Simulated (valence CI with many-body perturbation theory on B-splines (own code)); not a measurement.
# Energy levels of Mt⁶⁹⁺

Calculated by relativistic CI+MBPT: four valence electrons over a frozen Dirac-Fock core [Kr], a basis of 7 s, 7 p, 8 d, 6 f, 4 g, 1 h functions for each j, with the one-electron correlation potential Σ1 (screened to all orders), the two-electron term Σ2, the three-electron term Σ3, Breit, model QED; selected single and double excitations, second order for the rest, scaled by the run's own slope (own B-spline code, finite nucleus).

No measured spectrum was set against this ion. As an estimate, large intervals hold to a few tenths of a per cent, small ones and those within an open d or f shell to about a per cent. Excitations out of the core, of the other parity, are not computed and may begin above about 242 eV (a cautious bound); beyond it only levels of the ground parity were kept, without lifetimes.

Levels 1 to 31 of 31, with energies above the lowest level, (4d3/2^4) J=0. "Leading %" is the weight of the configuration and term that name the level; weights of strongly mixed levels are sums over their largest components and can fall short. In the jj column 3d3/2^4 stands for four electrons in 3d with j = 3/2. Lifetimes count E1, E2, E3, M1 and M2 decay at the calculated energies, and are blank where another channel may lead or the interval is too uncertain; long ones can be off by a factor of two.

```
No.  Configuration  Term  J  E (× 10³ cm⁻¹)  Leading %  Lifetime               Leading jj
  1            4d4    3P  0            0.00         62                    4d3/2^4 (100 %)
  2            4d4    5D  1          1065.3         51   37.0 ns    4d3/2^3 4d5/2 (100 %)
  3            4d4    1G  4          1133.2         28              4d3/2^3 4d5/2 (100 %)
  4            4d4    1D  2          1155.5         22   14.4 μs     4d3/2^3 4d5/2 (99 %)
  5            4d4    3F  3          1170.4         32               4d3/2^3 4d5/2 (99 %)
  6            4d4    5D  2          2173.8         63             4d3/2^2 4d5/2^2 (99 %)
  7            4d4    5D  0          2179.2         68            4d3/2^2 4d5/2^2 (100 %)
  8            4d4    3H  4          2198.1         41            4d3/2^2 4d5/2^2 (100 %)
  9            4d4    5D  3          2207.0         46             4d3/2^2 4d5/2^2 (99 %)
 10            4d4    3H  5          2226.8         65            4d3/2^2 4d5/2^2 (100 %)
 11            4d4    1I  6          2245.7         58            4d3/2^2 4d5/2^2 (100 %)
 12            4d4    3D  1          2258.0         48             4d3/2^2 4d5/2^2 (99 %)
 13            4d4    3F  3          2267.4         45            4d3/2^2 4d5/2^2 (100 %)
 14            4d4    3G  4          2277.8         49            4d3/2^2 4d5/2^2 (100 %)
 15            4d4    3F  2          2286.2         35            4d3/2^2 4d5/2^2 (100 %)
 16            4d4    3F  2          2354.1         56            4d3/2^2 4d5/2^2 (100 %)
 17            4d4    3F  4          2381.3         64            4d3/2^2 4d5/2^2 (100 %)
 18            4d4    1D  2          2456.7         57             4d3/2^2 4d5/2^2 (99 %)
 19            4d4    1S  0          2554.9         63             4d3/2^2 4d5/2^2 (99 %)
 20            4d4    5D  4          3311.4         45              4d3/2 4d5/2^3 (100 %)
 21            4d4    5D  3          3315.6         41              4d3/2 4d5/2^3 (100 %)
 22            4d4    3D  1          3343.5         39              4d3/2 4d5/2^3 (100 %)
 23            4d4    3G  5          3356.1         65              4d3/2 4d5/2^3 (100 %)
 24            4d4    3H  6          3359.7         58              4d3/2 4d5/2^3 (100 %)
 25            4d4    3F  2          3397.4         45               4d3/2 4d5/2^3 (99 %)
 26            4d4    3D  3          3408.0         37              4d3/2 4d5/2^3 (100 %)
 27            4d4    1S  0          3445.2         59               4d3/2 4d5/2^3 (98 %)
 28            4d4    3P  1          3486.7         84              4d3/2 4d5/2^3 (100 %)
 29            4d4    3F  3          3489.4         61              4d3/2 4d5/2^3 (100 %)
 30            4d4    1G  4          3490.8         58              4d3/2 4d5/2^3 (100 %)
 31            4d4    1D  2          3505.3         47               4d3/2 4d5/2^3 (99 %)
```

The ionisation energy to 4d3 2D_3/2 of the next ion comes out as 5162.9 eV (NIST: 5160 ± 50 eV (theoretical)). All 31 levels together are meant to be complete up to 1952.1 × 10³ cm⁻¹.

Run time: the calculation behind this took 40 s on one thread of Intel Xeon at 2.3 GHz. The host was shared with other jobs, which can slow a run.
